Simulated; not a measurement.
```yaml
crystal:
  periodic: [false, false, false]
  atoms:
    - {symbol: Mg, position_ang: [-1.503265, 0.067161, 2.888247]}
    - {symbol: S, position_ang: [-0.138631, -1.874835, 3.223145]}
    - {symbol: Mg, position_ang: [1.491333, -0.058086, 2.891223]}
    - {symbol: S, position_ang: [0.126683, 1.884557, 3.218220]}
    - {symbol: Mg, position_ang: [-0.573143, 2.201554, 0.927144]}
    - {symbol: S, position_ang: [-2.637559, 0.871291, 0.921763]}
    - {symbol: Mg, position_ang: [-2.202555, -0.571221, -0.925795]}
    - {symbol: S, position_ang: [-0.872185, -2.635031, -0.916370]}
    - {symbol: Mg, position_ang: [0.566261, -2.198106, 0.933930]}
    - {symbol: S, position_ang: [2.629341, -0.866532, 0.928716]}
    - {symbol: Mg, position_ang: [2.198529, 0.571303, -0.923409]}
    - {symbol: S, position_ang: [0.868172, 2.634739, -0.922072]}
    - {symbol: S, position_ang: [-1.879976, 0.128625, -3.215735]}
    - {symbol: Mg, position_ang: [-0.062236, -1.500269, -2.880901]}
    - {symbol: S, position_ang: [1.880391, -0.135596, -3.211846]}
    - {symbol: Mg, position_ang: [0.061740, 1.494545, -2.884859]}
basis:
  gaussian: {orbitals: def2-TZVP, initial_orbitals: start.molden}
hamiltonian: {xc: pbe0, dispersion: d4}
scf: {omitted_lower_state_checks: [starts]}
output: {orbitals: {seedname: orbitals}}
```

The file start.molden holds the orbitals of an earlier run on this structure, at another level or in another basis.

```sh
$ dft run in.yaml --threads 4 --pin off --events-out ev --progress --plain --max-ram 6963MiB
```

**Question.** Does this run fit into the memory that it is given?

**Answer.** No. It has 552 basis functions, and the program plans for 9 GiB where 7 GiB are given.

The PBE0-D4/def2-TZVP single point behind this (16 atoms in its input) lasted 44 s of wall time on 4 threads of Intel Xeon at 2.5 GHz. The host was shared, and the program was a development build.
